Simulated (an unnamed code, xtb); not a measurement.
**Relative energy of two structures of H4Si2Sn**

We compare X, a singlet given by its coordinates, with Y, `[SiH2]1[SiH2][Sn]1`, a singlet. Both are isolated molecules in the gas phase, relaxed with PBE0-D3(BJ)/def2-SVP.

X (Å):

```xyz
7

Si   -0.7414   -0.3828    1.1896
Si   -1.5324   -2.3925    0.3221
Sn   -3.9427   -2.7064    0.4992
H    -0.0751    0.4671    0.1530
H     0.2211   -0.5840    2.3182
H    -1.9289    0.3653    1.7152
H    -0.4986   -3.3046   -0.2621
```

Close contacts (Å): Si1–Si2 2.33, Si2–Sn3 2.44, Si1–H4 1.50, Si1–H5 1.50, Si1–H6 1.50, Si2–H7 1.50.

Y (Å):

```xyz
7

Si   -1.5460   -0.7885    1.8546
Si   -0.7195   -1.7759   -0.0421
Sn   -2.6918    0.0061   -0.4440
H    -2.5553   -1.6496    2.5509
H    -0.7325    0.0206    2.8099
H     0.5407   -1.1210   -0.5200
H    -0.7330   -3.2452   -0.3064
```

Runs give these differences E(Y) − E(X): GFN2-xTB +0.328 eV; HF/STO-3G −0.842 eV (at GFN2-xTB geometries); r2SCAN-D4/def2-SVP −0.213 eV (at GFN2-xTB geometries).

Q: Which of the two would you expect CCSD(T)/def2-TZVP electronic energies to favour?

A: Structure Y; the calculation gives E(Y) − E(X) = −0.054 eV.

The same difference at several levels:

```
               level              geometry  E(Y) − E(X) (eV)  departure from the last row (eV)  job, with rough time for the two
            GFN2-xTB              GFN2-xTB              +0.328                            +0.382                      optimisation
           HF/STO-3G              GFN2-xTB              −0.842                            −0.787               single point, 2.4 s
  r2SCAN-D4/def2-SVP              GFN2-xTB              −0.213                            −0.158               single point, 9.3 s
PBE0-D3(BJ)/def2-SVP  PBE0-D3(BJ)/def2-SVP              −0.224                            −0.170             optimisation, 3.4 min
        HF/def2-TZVP  PBE0-D3(BJ)/def2-SVP              −0.049                            +0.006           part of the CCSD(T) run
       MP2/def2-TZVP  PBE0-D3(BJ)/def2-SVP              −0.101                            −0.047           part of the CCSD(T) run
   CCSD(T)/def2-TZVP  PBE0-D3(BJ)/def2-SVP              −0.054                                               single point, 3.1 min
```

GFN2-xTB puts the two in the other order. The largest departure from CCSD(T)/def2-TZVP is that of HF/STO-3G, 0.787 eV.

With harmonic frequencies from PBE0-D3(BJ)/def2-SVP (ideal gas, rigid rotor, one conformer each, 298.15 K, 1 atm): on the last row, ΔE + ΔZPE = −0.079 eV. A mode under 50 cm⁻¹ makes harmonic enthalpies and free energies unreliable, so none is given.

The correlated steps freeze 14 core orbitals; the filled d shell of Sn is correlated, in a basis made for valence electrons. Atoms past krypton carry core potentials in the def2 sets, other sets are all-electron and non-relativistic, and no spin–orbit term is included. Run with the unnamed code, xtb 6.7.1; the last row on 1 thread of Arm Neoverse N1 on a shared host.
